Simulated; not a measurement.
Isolated molecules relaxed with PBE0-D4/def2-TZVP; ΔE leaves out vibrations. CBS: MP2 limit from def2 TZ/QZ plus the TZ coupled-cluster correction, frozen cores. DFT in def2-TZVPP. B3LYP here is the variant with VWN-RPA as its local correlation; programs differ in this. def2 core potentials past Kr. For In outer-core shells are correlated without core-valence functions, which leaves a few kJ/mol of doubt a bond. One conformer a species, not always the lowest.

Reaction (redistribution): `C[CH2][In]([NH2])[SH]` + `CCBO[SiH3]` → `[NH2][In]([SH])[O][SiH3]` + `CCBCC`

Problem. Is it downhill or uphill in electronic energy at CCSD(T)/CBS, and by how much? (Best estimate.)

Solution. The program gave: Uphill: ΔE = +16.6 kcal/mol.

Problem. What do these levels give: r2SCAN-D4, PBE0-D4, ωB97M-V, B2PLYP, r2SCAN, B3LYP, HF/def2-TZVPP, SCS-MP2/def2-TZVPP, CCSD/def2-TZVPP, MP2/def2-QZVPP, SCS-MP2/def2-QZVPP, CCSD/CBS(def2)? (An estimate is asked.)

Solution. The calculation gave: r2SCAN-D4 16.5, PBE0-D4 17.3, ωB97M-V 17.3, B2PLYP 17.3, r2SCAN 16.5, B3LYP 17.7, HF/def2-TZVPP 15.8, SCS-MP2/def2-TZVPP 17.3, CCSD/def2-TZVPP 17.4, MP2/def2-QZVPP 17.5, SCS-MP2/def2-QZVPP 16.8, CCSD/CBS(def2) 16.6 kcal/mol.

Largest T1 diagnostic among the species: 0.015.

In def2-TZVPP, CCSD(T) changes the Hartree–Fock value by +1.7 kcal/mol (the triples alone add +0.1 kcal/mol) and MP2 changes it by +2.3 kcal/mol.

Wall-clock times of runs on species here (11 to 16 atoms): PBE0-D4/def2-TZVPP single point (4 runs), 3.7 to 15 s each on 2 to 4 threads, plus one NVIDIA H100 GPU for one of the runs; PBE0-D4/def2-TZVP vibrational analysis (2 runs), 4 to 6.5 min each on 4 threads. They ran on AMD EPYC or AMD EPYC 7R13 (where recorded). Some hosts and some GPUs were shared, and the program was a development build.
